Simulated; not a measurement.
The numbers below are computed, except where a source is named.
Question: Successive ionisation energies (eV) of one element, from differences of total energies of ions in their ground configurations, starting at charge 0: 5.402, 12.265, 19.209, 32.390, 47.088, 63.020, 93.525, 107.28, 121.37, 135.76, 150.42, 165.35, 214.09, 231.47, 327.49, 353.87, 380.70, 407.97, 435.68, 463.79, 492.30, 521.20. Level of theory: Dirac Kohn-Sham, PBE, spin-unpolarised, spherical densities, point nucleus; open shells are shared between the two j in proportion to 2j + 1 (a radial shooting solver on a logarithmic mesh with Libxc functionals). Which element is it?

Answer: Uranium (Z = 92). The first species listed is U in [Rn] 5f3 6d1 7s2, the last U21+ in [Xe] 4f14 5d3.

Timing: 23 timed runs behind this needed 0.16 to 0.23 s of wall time each (median 0.18 s), on one thread (processor not recorded).
